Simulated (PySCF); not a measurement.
How methods differ on the ionisation energy of No⁷³⁺

No⁷³⁺ [Ar] 3d10 4s1 (2S) → No⁷⁴⁺ [Ar] 3d10 (1S), as a difference of total energies. Calculation: PySCF 2.14, in an uncontracted even-tempered set (17 s from 14 bohr⁻², ratio 2.5; 14 p from 18 bohr⁻², ratio 2.5; 7 d from 31 bohr⁻², ratio 2.5; 4 f from 77 bohr⁻², ratio 2.7; 4 g from 110 bohr⁻², ratio 2.7); the spin-free X2C one-electron Hamiltonian (Gaussian nucleus). Correlated levels: outer shells: [Ne] frozen; virtual orbitals above 40 to 60 times the deepest correlated orbital energy dropped. The calculations carry no spin-orbit coupling.

```json
{"method": "UHF", "ionisation energy (eV)": "6199.6"}
{"method": "LDA", "ionisation energy (eV)": "6211.0"}
{"method": "PBE", "ionisation energy (eV)": "6214.0"}
{"method": "PBE0", "ionisation energy (eV)": "6210.6"}
{"method": "r2SCAN", "ionisation energy (eV)": "6204.2"}
{"method": "PW91", "ionisation energy (eV)": "6214.7"}
{"method": "B97-3", "ionisation energy (eV)": "6207.4"}
{"method": "MP2 (outer shells)", "ionisation energy (eV)": "6201.3"}
{"method": "SCS-MP2 (outer shells)", "ionisation energy (eV)": "6201.0"}
```

Breit and QED terms and the two-electron picture change are absent.

For comparison: 6210 ± 90 eV (theoretical estimate listed by NIST; NIST Atomic Spectra Database, ionization energies).
